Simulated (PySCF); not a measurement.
Isomers of C4H11NO2Si2.

All values: PBE0/pcSseg-1 (PySCF) at GFN2-xTB geometries, gas phase, one conformer each.

Task: Rank by HOMO–LUMO gap, lowest first.
A. `[CH2:1]=[N:2][CH2:3][SiH2:4][Si@@H:5]([OH:6])[C:7]([CH3:8])=[O:9]` with C1–N2–C3–Si4 -109°, N2–C3–Si4–Si5 -55°, C3–Si4–Si5–O6 -130°, Si4–Si5–O6–H 131°, Si4–Si5–C7–C8 70°
B. `[CH3:1][O:2][Si@@H:3]([CH2:4][C:5]#[N:6])[O:7][SiH2:8][CH3:9]` with C1–O2–Si3–C4 -174°, O2–Si3–C4–C5 172°, O2–Si3–O7–Si8 -158°, Si3–O7–Si8–C9 -33°
C. `[CH3:1][CH:2]([CH3:3])[O:4][Si@@H:5]([C:6]#[N:7])[O:8][SiH3:9]` with C1–C2–O4–Si5 -80°, C2–O4–Si5–C6 61°
D. `[CH2:1]=[C:2]([CH:3]=[O:4])[Si@@H:5]([OH:6])[SiH2:7][NH:8][CH3:9]` with C1–C2–C3–O4 180°, C1–C2–Si5–O6 -158°, C2–Si5–O6–H -30°, C2–Si5–Si7–N8 162°, Si5–Si7–N8–C9 53°
E. `[NH2:1][C:2](=[O:3])[Si@@H:4]1[CH2:5][C@H:6]([CH2:7][SiH3:8])[O:9]1` with H–N1–C2–O3 -5° and -171°, N1–C2–Si4–C5 75°, C5–C6–C7–Si8 71°
F. `[CH3:1][CH2:2][O:3][CH2:4][O:5][Si@@H:6]([SiH3:7])[C:8]#[N:9]` with C1–C2–O3–C4 -83°, C2–O3–C4–O5 -80°, O3–C4–O5–Si6 -25°, C4–O5–Si6–Si7 -20°

Result: D (4.41 eV), A (5.62 eV), E (6.22 eV), F (7.27 eV), C (8.10 eV), B (8.92 eV).

Task: Rank by the highest Hirshfeld charge on any atom, lowest value first.
A. `[CH2:1]=[CH:2][O:3][SiH2:4][CH2:5][C:6](=[O:7])[NH:8][SiH3:9]` with C1–C2–O3–Si4 1°, C2–O3–Si4–C5 -179°, O3–Si4–C5–C6 180°, Si4–C5–C6–O7 1°, C5–C6–N8–Si9 180°
B. `[NH2:1][C:2](=[O:3])[Si@@H:4]1[CH2:5][C@H:6]([CH2:7][SiH3:8])[O:9]1` with H–N1–C2–O3 -5° and -171°, N1–C2–Si4–C5 75°, C5–C6–C7–Si8 71°
C. `[CH2:1]=[CH:2][Si@@H:3]([O:4][CH3:5])[SiH2:6][C:7]([NH2:8])=[O:9]` with C1–C2–Si3–O4 -21°, C2–Si3–O4–C5 -62°, C2–Si3–Si6–C7 53°, Si3–Si6–C7–N8 -169°, Si6–C7–N8–H 0° and -179°
D. `[CH2:1]=[C:2]([CH:3]=[O:4])[Si@@H:5]([OH:6])[SiH2:7][NH:8][CH3:9]` with C1–C2–C3–O4 180°, C1–C2–Si5–O6 -158°, C2–Si5–O6–H -30°, C2–Si5–Si7–N8 162°, Si5–Si7–N8–C9 53°
E. `[CH3:1][CH:2]([CH3:3])[O:4][Si@@H:5]([C:6]#[N:7])[O:8][SiH3:9]` with C1–C2–O4–Si5 -80°, C2–O4–Si5–C6 61°
F. `[CH3:1][O:2][Si@@H:3]([CH2:4][C:5]#[N:6])[O:7][SiH2:8][CH3:9]` with C1–O2–Si3–C4 -174°, O2–Si3–C4–C5 172°, O2–Si3–O7–Si8 -158°, Si3–O7–Si8–C9 -33°

Result: D (+0.325 e), C (+0.339 e), A (+0.385 e), B (+0.432 e), F (+0.482 e), E (+0.507 e).

Task: Rank by HOMO energy, highest first.
A. `[NH2:1][C:2](=[O:3])[Si@@H:4]1[CH2:5][C@H:6]([CH2:7][SiH3:8])[O:9]1` with H–N1–C2–O3 -5° and -171°, N1–C2–Si4–C5 75°, C5–C6–C7–Si8 71°
B. `[CH2:1]=[CH:2][Si@@H:3]([O:4][CH3:5])[SiH2:6][C:7]([NH2:8])=[O:9]` with C1–C2–Si3–O4 -21°, C2–Si3–O4–C5 -62°, C2–Si3–Si6–C7 53°, Si3–Si6–C7–N8 -169°, Si6–C7–N8–H 0° and -179°
C. `[CH2:1]=[N:2][CH2:3][SiH2:4][Si@@H:5]([OH:6])[C:7]([CH3:8])=[O:9]` with C1–N2–C3–Si4 -109°, N2–C3–Si4–Si5 -55°, C3–Si4–Si5–O6 -130°, Si4–Si5–O6–H 131°, Si4–Si5–C7–C8 70°
D. `[CH3:1][CH:2]([CH3:3])[O:4][Si@@H:5]([C:6]#[N:7])[O:8][SiH3:9]` with C1–C2–O4–Si5 -80°, C2–O4–Si5–C6 61°
E. `[CH2:1]=[C:2]([CH:3]=[O:4])[Si@@H:5]([OH:6])[SiH2:7][NH:8][CH3:9]` with C1–C2–C3–O4 180°, C1–C2–Si5–O6 -158°, C2–Si5–O6–H -30°, C2–Si5–Si7–N8 162°, Si5–Si7–N8–C9 53°
F. `[CH3:1][CH2:2][O:3][CH2:4][O:5][Si@@H:6]([SiH3:7])[C:8]#[N:9]` with C1–C2–O3–C4 -83°, C2–O3–C4–O5 -80°, O3–C4–O5–Si6 -25°, C4–O5–Si6–Si7 -20°

Result: E (-6.58 eV), C (-6.74 eV), B (-6.86 eV), A (-7.00 eV), F (-8.33 eV), D (-8.71 eV).

All values together:

```tsv
SMILES	μ (D)	HOMO (eV)	LUMO (eV)	lowest IAO charge (e)	highest IAO charge (e)	lowest Hirshfeld charge (e)	highest Hirshfeld charge (e)
CCOCO[Si@@H]([SiH3])C#N	3.29	-8.33	-1.06	-0.638 (O)	+0.836 (Si)	-0.228 (O)	+0.366 (Si)
C=NC[SiH2][Si@@H](O)C(C)=O	3.35	-6.74	-1.12	-0.801 (O)	+0.813 (Si)	-0.316 (O)	+0.323 (Si)
CC(C)O[Si@@H](C#N)O[SiH3]	3.15	-8.71	-0.61	-0.880 (O)	+1.351 (Si)	-0.294 (O)	+0.507 (Si)
C=CO[SiH2]CC(=O)N[SiH3]	3.05	-6.85	0.08	-0.608 (C)	+1.009 (Si)	-0.225 (O)	+0.385 (Si)
NC(=O)[Si@@H]1C[C@H](C[SiH3])O1	3.07	-7.00	-0.78	-0.691 (O)	+1.077 (Si)	-0.295 (O)	+0.432 (Si)
C=C[Si@@H](OC)[SiH2]C(N)=O	2.26	-6.86	-0.75	-0.644 (O)	+0.887 (Si)	-0.292 (O)	+0.339 (Si)
C=C(C=O)[Si@@H](O)[SiH2]NC	2.78	-6.58	-2.17	-0.808 (O)	+0.857 (Si)	-0.316 (O)	+0.325 (Si)
CO[Si@@H](CC#N)O[SiH2]C	3.58	-8.40	0.53	-0.884 (O)	+1.363 (Si)	-0.302 (O)	+0.482 (Si)
```

Conformers: `[CH3:1][CH2:2][O:3][CH2:4][O:5][Si@@H:6]([SiH3:7])[C:8]#[N:9]` with C1–C2–O3–C4 -83°, C2–O3–C4–O5 -80°, O3–C4–O5–Si6 -25°, C4–O5–Si6–Si7 -20°; `[CH2:1]=[N:2][CH2:3][SiH2:4][Si@@H:5]([OH:6])[C:7]([CH3:8])=[O:9]` with C1–N2–C3–Si4 -109°, N2–C3–Si4–Si5 -55°, C3–Si4–Si5–O6 -130°, Si4–Si5–O6–H 131°, Si4–Si5–C7–C8 70°; `[CH3:1][CH:2]([CH3:3])[O:4][Si@@H:5]([C:6]#[N:7])[O:8][SiH3:9]` with C1–C2–O4–Si5 -80°, C2–O4–Si5–C6 61°; `[CH2:1]=[CH:2][O:3][SiH2:4][CH2:5][C:6](=[O:7])[NH:8][SiH3:9]` with C1–C2–O3–Si4 1°, C2–O3–Si4–C5 -179°, O3–Si4–C5–C6 180°, Si4–C5–C6–O7 1°, C5–C6–N8–Si9 180°; `[NH2:1][C:2](=[O:3])[Si@@H:4]1[CH2:5][C@H:6]([CH2:7][SiH3:8])[O:9]1` with H–N1–C2–O3 -5° and -171°, N1–C2–Si4–C5 75°, C5–C6–C7–Si8 71°; `[CH2:1]=[CH:2][Si@@H:3]([O:4][CH3:5])[SiH2:6][C:7]([NH2:8])=[O:9]` with C1–C2–Si3–O4 -21°, C2–Si3–O4–C5 -62°, C2–Si3–Si6–C7 53°, Si3–Si6–C7–N8 -169°, Si6–C7–N8–H 0° and -179°; `[CH2:1]=[C:2]([CH:3]=[O:4])[Si@@H:5]([OH:6])[SiH2:7][NH:8][CH3:9]` with C1–C2–C3–O4 180°, C1–C2–Si5–O6 -158°, C2–Si5–O6–H -30°, C2–Si5–Si7–N8 162°, Si5–Si7–N8–C9 53°; `[CH3:1][O:2][Si@@H:3]([CH2:4][C:5]#[N:6])[O:7][SiH2:8][CH3:9]` with C1–O2–Si3–C4 -174°, O2–Si3–C4–C5 172°, O2–Si3–O7–Si8 -158°, Si3–O7–Si8–C9 -33°.

Time and hardware: 8 timed runs behind this (PBE0/pcSseg-1 NMR shielding; inputs of 20 atoms) needed 54 s to 3.1 min of wall time each (median 96 s), on one thread of various AMD EPYC, Arm Neoverse and Intel Xeon processors. The hosts were shared with other jobs.
